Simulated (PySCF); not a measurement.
**Radial density of Fm⁵⁶⁺ (fermium, charge +56)**

M06-2X, [Kr] 4d8, high-spin 3F determinant. Computed with PySCF 2.14 in an uncontracted even-tempered set (17 s from 8.3 bohr⁻², ratio 2.5; 11 p from 11 bohr⁻², ratio 2.5; 8 d from 11 bohr⁻², ratio 2.5; 4 f from 50 bohr⁻², ratio 2.7; 3 g from 75 bohr⁻², ratio 2.7), with the non-relativistic Hamiltonian (point nucleus).

```json
{"r (bohr)": "0.000291", "4πr²ρ (e/bohr)": "0.7292", "4πr²(ρα − ρβ)": "0.0000"}
{"r (bohr)": "0.000490", "4πr²ρ (e/bohr)": "1.982", "4πr²(ρα − ρβ)": "0.0000"}
{"r (bohr)": "0.000825", "4πr²ρ (e/bohr)": "5.247", "4πr²(ρα − ρβ)": "0.0000"}
{"r (bohr)": "0.00139", "4πr²ρ (e/bohr)": "13.26", "4πr²(ρα − ρβ)": "0.0000"}
{"r (bohr)": "0.00233", "4πr²ρ (e/bohr)": "31.07", "4πr²(ρα − ρβ)": "-0.0001"}
{"r (bohr)": "0.00392", "4πr²ρ (e/bohr)": "64.03", "4πr²(ρα − ρβ)": "-0.0002"}
{"r (bohr)": "0.00660", "4πr²ρ (e/bohr)": "107.0", "4πr²(ρα − ρβ)": "-0.0002"}
{"r (bohr)": "0.0111", "4πr²ρ (e/bohr)": "130.4", "4πr²(ρα − ρβ)": "0.0021"}
{"r (bohr)": "0.0187", "4πr²ρ (e/bohr)": "121.9", "4πr²(ρα − ρβ)": "0.0391"}
{"r (bohr)": "0.0314", "4πr²ρ (e/bohr)": "156.7", "4πr²(ρα − ρβ)": "0.4007"}
{"r (bohr)": "0.0528", "4πr²ρ (e/bohr)": "184.7", "4πr²(ρα − ρβ)": "2.1992"}
{"r (bohr)": "0.0889", "4πr²ρ (e/bohr)": "165.4", "4πr²(ρα − ρβ)": "3.7248"}
{"r (bohr)": "0.149", "4πr²ρ (e/bohr)": "131.4", "4πr²(ρα − ρβ)": "-0.0030"}
{"r (bohr)": "0.251", "4πr²ρ (e/bohr)": "81.75", "4πr²(ρα − ρβ)": "9.0590"}
{"r (bohr)": "0.423", "4πr²ρ (e/bohr)": "24.13", "4πr²(ρα − ρβ)": "2.5343"}
{"r (bohr)": "0.711", "4πr²ρ (e/bohr)": "0.1695", "4πr²(ρα − ρβ)": "0.0205"}
```

A non-relativistic calculation at this Z misses sizeable relativistic shifts. Spin-orbit coupling is strong in this species (close to jj coupling), so the high-spin LS determinant is a model state, not a physical level.

Where is the radial spin density 4πr²(ρα − ρβ) most negative, and why is it negative at all?

Around r = 0.149 bohr, down to -0.0030 e/bohr: exchange with the open shell polarises the paired shells in an unrestricted calculation.
